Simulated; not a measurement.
C₃H₄N₂, SMILES c1cnc[nH]1.

Geometry: r2SCAN-D4/def2-SVP.

Two levels are set side by side: PBE/def2-SVPD and PBE0/def2-SVPD. Energy differences of separate SCF runs at the same geometry; the states with an electron removed or added have multiplicity 2 and 2. Differences are taken from unrounded values.

| quantity | PBE0 |
|---|---|
| vertical ionisation energy (eV) | 8.93 |
| vertical singlet–triplet gap (eV) | 4.46 |

What does PBE give, and how far is it from PBE0? (Estimate from the structure and the level; the computed values follow.)


```
quantity                            PBE  PBE minus PBE0
---------------------------------  ----  --------------
vertical ionisation energy (eV)    9.00            0.07
vertical singlet–triplet gap (eV)  4.57            0.11
```
